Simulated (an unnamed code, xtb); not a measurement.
Two isomers of CH7FSi2

Structure X: `C[Si@H](F)[SiH3]`, a singlet. Structure Y: `F[SiH2]C[SiH3]`, a singlet. Both are isolated molecules in the gas phase, relaxed with B3LYP/6-31G*; the shapes shown needn't be the lowest conformers.

X (Å):

```yaml
atoms:
  - { symbol: C, position_ang: [-0.4465, -1.9391, -0.2179] }
  - { symbol: F, position_ang: [1.5552, -0.5039, -1.6682] }
  - { symbol: Si, position_ang: [0.1220, -0.2922, -0.9238] }
  - { symbol: Si, position_ang: [0.3442, 1.3677, 0.7276] }
  - { symbol: H, position_ang: [-0.5244, -2.6954, -1.0076] }
  - { symbol: H, position_ang: [0.2466, -2.3138, 0.5433] }
  - { symbol: H, position_ang: [-1.4350, -1.8351, 0.2468] }
  - { symbol: H, position_ang: [-0.8467, 0.1689, -1.9615] }
  - { symbol: H, position_ang: [0.8169, 2.6570, 0.1518] }
  - { symbol: H, position_ang: [-0.9882, 1.6021, 1.3565] }
  - { symbol: H, position_ang: [1.2918, 0.9558, 1.8013] }
```

Y (Å):

| atom | x (Å) | y (Å) | z (Å) |
| --- | --- | --- | --- |
| C | -0.5570 | 0.7458 | -0.2557 |
| F | 2.1493 | -0.1451 | -0.2842 |
| Si | -0.6733 | 0.1110 | 1.5274 |
| Si | 0.8511 | 0.0073 | -1.2446 |
| H | 0.4793 | -1.3440 | -1.7389 |
| H | 0.4113 | 0.6892 | 2.3610 |
| H | 1.2337 | 0.8753 | -2.3896 |
| H | -1.4977 | 0.5136 | -0.7744 |
| H | -0.5605 | -1.3726 | 1.5556 |
| H | -1.9825 | 0.4901 | 2.1276 |
| H | -0.4677 | 1.8394 | -0.2321 |

Energies in hartree; the thermal terms are from B3LYP/6-31G* harmonic frequencies (ideal gas, rigid rotor, one conformer each, 298.15 K, 1 atm) and include the zero-point energy:

|  | X | Y |
| --- | --- | --- |
| E, CCSD(T)/def2-SVP | −719.616081 | −719.620476 |
| E, MP2/def2-SVP | −719.546697 | −719.553318 |
| E, MP2/def2-TZVPP | −720.080589 | −720.087118 |
| zero-point energy | 0.073886 | 0.072823 |
| H(298 K) − E | 0.082156 | 0.080495 |
| G(298 K) − E | 0.042663 | 0.041776 |

**Question.** Correct the CCSD(T) difference for the basis set by the MP2 change, then work out ΔE, ΔE₀, ΔH and ΔG for X → Y in kcal/mol (1 Eh = 627.51 kcal/mol) and the equilibrium ratio [Y]/[X].

**Answer.** 1. Differences Y − X: CCSD(T) −0.004395, MP2 in the small set −0.006621, MP2 in the large set −0.006529 Eh.
2. ΔE = −0.004395 + (−0.006529 − (−0.006621)) = −0.004303 Eh = −2.70 kcal/mol.
3. ΔE₀ = ΔE + ΔZPE = −0.004303 + (−0.001063) Eh = −3.37 kcal/mol.
4. ΔH = ΔE + (−0.001661) Eh = −3.74 kcal/mol.
5. ΔG = ΔE + (−0.000887) Eh = −3.26 kcal/mol, so ΔS = (ΔH − ΔG)/T = −6.8 J/(mol K).
6. kT = 0.9442 mEh, so K = [Y]/[X] = exp(−ΔG/kT) = exp(+5.50) ≈ 240.

Structure Y is favoured at this temperature. An error of 1 kcal/mol in ΔG would change K by a factor of 5.4. HF/STO-3G, B3LYP/6-31G* gave ΔE the other sign. Mirror images and further conformers aren't counted.

As drawn, Y has 1 C–Si, 1 Si–H in place of 1 Si–Si, 1 C–H.

Other levels gave ΔE = −6.9 (GFN2-xTB); +3.4 (HF/STO-3G, GFN2-xTB geometries); −1.6 (r2SCAN-D4/def2-SVP, GFN2-xTB geometries); +1.4 (B3LYP/6-31G*); −3.7 (HF/def2-SVP); −4.2 (MP2/def2-SVP); −2.8 (CCSD(T)/def2-SVP) kcal/mol. The correlated steps freeze 12 core orbitals. Programs: unnamed code, xtb 6.7.1.

Wall-clock times with 11 atoms in the input: unnamed code (12 runs), 0.82 s to 8.3 min each. They ran on one thread of AMD EPYC (Zen 3). The hosts were shared with other jobs. The unnamed code was a development build.
